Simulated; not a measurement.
The nobelium ion No3+, configuration [Rn] 5f13.

Method: non-relativistic Kohn-Sham, PBE, spin-polarised, spherical densities, point nucleus; open shells are filled with parallel spins first (spin-orbit coupling, left out, can overturn this in heavy ions); relativity is left out, which matters for an element this heavy; computed with a radial shooting solver on a logarithmic mesh with Libxc functionals.

Energy parts (hartree):
total: -32792.6289
kinetic: 32786.7193
electron-nucleus: -77735.1709
Hartree: 12671.6104
exchange-correlation: -515.7877

Orbitals (lengths in bohr, moments of r in powers of bohr; r(90%) holds 90 % of the orbital's charge):
orbital,occ.,eigenvalue (hartree),r(90%)
1s down,1,-4574.921,0.0263
1s up,1,-4574.921,0.0263
2s up,1,-810.8419,0.0945
2s down,1,-810.8412,0.0945
2p up,3,-787.2866,0.0838
2p down,3,-787.2861,0.0838
3s up,1,-211.8265,0.222
3s down,1,-211.8181,0.222
3p up,3,-200.0320,0.214
3p down,3,-200.0242,0.214
3d up,5,-177.9903,0.191
3d down,5,-177.9845,0.191
4s up,1,-56.83873,0.453
4s down,1,-56.83559,0.453
4p up,3,-51.18983,0.455
4p down,3,-51.18647,0.455
4d up,5,-40.60224,0.455
4d down,5,-40.59825,0.455
4f up,7,-25.76948,0.443
4f down,7,-25.76316,0.443
5s up,1,-13.18020,0.903
5s down,1,-13.15597,0.902
5p up,3,-10.84715,0.940
5p down,3,-10.82241,0.940
5d up,5,-6.68483,1.04
5d down,5,-6.65932,1.04
6s up,1,-2.50618,2.05
6s down,1,-2.49332,2.06
6p up,3,-1.85203,2.32
6p down,3,-1.84203,2.32
5f up,7,-1.69778,1.46
5f down,6,-1.67392,1.47

The highest occupied level is 5f down at -45.550 eV. The density falls to 0.001 e/bohr^3 at r = 3.32 bohr. The spin density at the nucleus is 0.0228 e/bohr^3 (1s 0.0005, 2s -0.1039, 3s -0.1954, 4s -0.0517, 5s -0.5127, 6s 0.8860). Summed over all electrons, <r^2> = 49.40 bohr^2, which gives a Langevin (diamagnetic) susceptibility term of -39.1 x 10^-6 cm^3/mol. For comparison, the ionisation energy in NIST's Atomic Spectra Database is 41.5 eV (semi-empirical). In exact Kohn-Sham theory the highest level is minus the ionisation energy, but local and semilocal functionals leave it too shallow, through self-interaction and a potential that decays too fast; potentials with the right tail come closer. The electron density at the nucleus is 7.686e+05 e/bohr^3.

Time and hardware: the run behind this took 0.26 s of wall time on one thread (processor not recorded).
